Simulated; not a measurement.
**ClH4InN2: structure from calculated spectroscopic constants**

These gas-phase data were calculated for one isomer of ClH4InN2 at PBE0-D4/def2-SVP (harmonic, unscaled wavenumbers; equilibrium rotational constants with average atomic masses):

| Quantity | Value |
| --- | --- |
| rotational constants | 4.414, 2.417, 1.567 GHz |
| all wavenumbers above 1500 cm⁻¹ | 3677, 3677, 3570, 3569, 1527, 1525 |

Candidates:

(1) `N[NH][InH][Cl]`, a singlet
(2) `[NH2][In]([NH2])[Cl]`, a singlet

Question: Assign the data to one candidate and say why.

Answer: Candidate (2). 4 modes lie between 3250 and 3800 cm⁻¹, one for each N–H bond, while (1) has 3.

The same quantities for all candidates:

```
     rotational constants (GHz)         wavenumbers above 1500 cm⁻¹  E above the lowest, PBE0-D4/def2-SVP (kcal/mol)
(1)         7.633, 1.552, 1.299        3604, 3591, 3506, 1853, 1661                                             35.9
(2)         4.414, 2.417, 1.567  3677, 3677, 3570, 3569, 1527, 1525                                              0.0
```

Harmonic stretches to hydrogen usually lie a few per cent above observed fundamentals. Each candidate is one conformer. Atoms past krypton carry core potentials. Programs: an electronic-structure code.

Time and hardware: 4 timed runs behind this (inputs of 8 atoms) took 14 to 79 s of wall time each, on 2 threads of Arm Neoverse V2. Launch command: `dft run input.yaml --threads 2 --pin off --max-ram 5220MiB --events-out events.jsonl --progress --plain --runs-dir runs`. The hosts were shared, so the times are rough. The program was a development build.
